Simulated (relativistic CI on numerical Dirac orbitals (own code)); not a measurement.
Level scheme of Es III

These numbers are calculated, not measured: Dirac-Coulomb-Breit CI, KLI orbitals optimised for each configuration, QED by a radiative potential, valence Slater integrals scaled by 0.85, P86 correlation energy added to each configuration (own radial code, finite nucleus).

Configuration list (outside the closed core [Xe] 4f14 5d10 6s2): 5f11.6p6, 5f10.6p6.7s, 5f10.6p6.6d, 5f10.6p6.7p, 5f9.6p6.6d.7s, 5f9.6p6.7s2, 5f10.6p6.8s, 5f10.6p6.7d, 5f11.6p5.6d, 5f10.6p6.9s, 5f13.6p4, 5f12.6p5. Levels of other configurations are missing.

The lowest level is 5f11.6p6 4I°_15/2, with 90 % of that term; Hund's rules for 5f11.6p6 give 4I° with J = 15/2, in agreement.

```tsv
No.	Configuration	Term	J	E (eV)	%	Next component (%)	jj configuration (%)
1	5f11.6p6	4I°	15/2	0.0000	90	9 2K°	5f7/2^5 (87)
2	5f11.6p6	2G°	9/2	1.0272	41	35 4F°	5f7/2^5 (96)
3	5f11.6p6	2H°	11/2	1.2037	55	23 4I°	5f7/2^5 (76)
4	5f11.6p6	4I°	13/2	1.3310	97	3 2K°	5f5/2^5 5f7/2^6 (95)
5	5f11.6p6	2P°	3/2	1.5213	36	28 4S°	5f7/2^5 (93)
6	5f10(5I).7s	6I	17/2	1.8807	76	21 4K	5f7/2^4 7s (79)
7	5f10(5I).7s	4I	15/2	2.1183	57	17 6I	5f7/2^4 7s (81)
8	5f11.6p6	4I°	9/2	2.1638	36	32 4F°	5f5/2^5 5f7/2^6 (89)
9	5f11.6p6	2D°	5/2	2.3930	47	43 4F°	5f7/2^5 (60)
10	5f10(5I).6d	6H	15/2	2.4222	44	23 4I	5f7/2^4 6d3/2 (74)
11	5f11.6p6	4I°	11/2	2.4474	50	46 4G°	5f5/2^5 5f7/2^6 (55)
12	5f10(5I).6d	6I	17/2	2.5226	56	20 4K	5f7/2^4 6d3/2 (61)
13	5f10(5I).6d	6G	13/2	2.5406	49	21 4H	5f7/2^4 6d3/2 (79)
14	5f11.6p6	4F°	7/2	2.5463	82	14 2G°	5f5/2^5 5f7/2^6 (90)
15	5f11.6p6	4S°	3/2	2.6486	45	29 4F°	5f5/2^5 5f7/2^6 (94)
16	5f10(5I).6d	6K	19/2	2.7715	48	26 4L	5f7/2^4 6d3/2 (60)
17	5f11.6p6	2G°	7/2	2.9583	35	32 4G°	5f7/2^5 (58)
18	5f11.6p6	2K°	15/2	2.9795	78	12 2L°	5f5/2^5 5f7/2^6 (80)
19	5f11.6p6	4G°	9/2	3.0918	54	21 4F°	5f5/2^5 5f7/2^6 (85)
20	5f10(5I).6d	6L	21/2	3.1280	74	22 4M	5f7/2^4 6d5/2 (82)
21	5f10(5I).6d	4L	19/2	3.2194	46	28 6K	5f7/2^4 6d5/2 (58)
22	5f10(5I).6d	4K	17/2	3.2497	42	21 6I	5f7/2^4 6d5/2 (58)
23	5f10(5I).7s	6I	15/2	3.2552	70	19 4I	5f5/2^5 5f7/2^5 7s (86)
24	5f10(3G).7s	4G	11/2	3.3061	39	30 6F	5f7/2^4 7s (80)
25	5f10(5I).6d	6G	13/2	3.3115	21	19 6H	5f7/2^4 6d5/2 (51)
26	5f10(5I).7s	6I	13/2	3.3630	52	33 4I	5f5/2^5 5f7/2^5 7s (81)
27	5f11.6p6	2H°	11/2	3.4113	50	26 4I°	5f5/2^4 5f7/2^7 (68)
28	5f10(3G).7s	2G	9/2	3.4603	26	19 4F	5f7/2^4 7s (82)
29	5f11.6p6	2P°	1/2	3.4807	87	12 4D°	5f5/2^5 5f7/2^6 (95)
30	5f10(5I).6d	6H	15/2	3.4857	35	17 6I	5f7/2^4 6d5/2 (46)
31	5f10(5I).6d	6G	11/2	3.4858	29	19 6H	5f7/2^4 6d5/2 (42)
32	5f11.6p6	2D°	5/2	3.5724	43	27 4D°	5f5/2^5 5f7/2^6 (60)
33	5f10(3P).7s	4P	5/2	3.6581	25	22 4D	5f7/2^4 7s (90)
34	5f10(3G).6d	4D	7/2	3.6607	25	21 6P	5f7/2^4 6d3/2 (81)
35	5f10(3G).6d	4F	9/2	3.6812	21	21 4G	5f7/2^4 6d3/2 (71)
36	5f10(5I).7s	4I	13/2	3.6939	39	27 4H	5f5/2^5 5f7/2^5 7s (37)
37	5f10(5I).7s	6I	11/2	3.6978	20	11 4I	5f7/2^4 6d3/2 (28)
38	5f11.6p6	2K°	13/2	3.7159	60	39 2I°	5f5/2^5 5f7/2^6 (85)
39	5f11.6p6	4I°	9/2	3.7288	38	33 4G°	5f5/2^4 5f7/2^7 (70)
40	5f10(1D).7s	2D	3/2	3.7467	29	18 2P	5f7/2^4 7s (93)
41	5f10(3G).6d	4G	11/2	3.8209	19	13 6F	5f7/2^4 6d3/2 (34)
42	5f11.6p6	4F°	3/2	3.8273	35	19 2D°	5f5/2^5 5f7/2^6 (55)
43	5f10(5I).6d	6I	13/2	3.8728	33	23 4H	5f5/2^5 5f7/2^5 6d3/2 (49)
44	5f10(3P).6d	4P	1/2	3.9435	46	16 6D	5f7/2^4 6d3/2 (87)
45	5f10(3G).6d	4H	11/2	3.9706	23	21 2H	5f7/2^4 6d3/2 (49)
```

Energies count from the lowest computed level; ° marks odd parity. Percentages are summed over parent terms; the parents shown are those of the largest component, closed shells are left out there. Filled j subshells are mostly left out of the jj labels.

The mean weight of the leading LS term, summed over parents, in these 45 levels is 47 %, and that of the leading jj configuration (from the same eigenvectors) 71 %, so jj coupling describes them better and the LS labels are nominal.

Correlation outside the listed configurations is missing or only estimated: errors of thousands of cm⁻¹ between configurations and terms are usual at this charge. Rates and lifetimes follow the computed energies and can be off by large factors. The fine structure of a lone outer electron comes out too small, for d and f at times inverted, and misplaced configurations move strength between like terms.

LS names give the leading component of a level, which can be under half, so a name can repeat, a term be missing and a line seem to break the LS rules.

Timing: the calculation behind this took 35 s of wall time on one thread (processor not recorded).
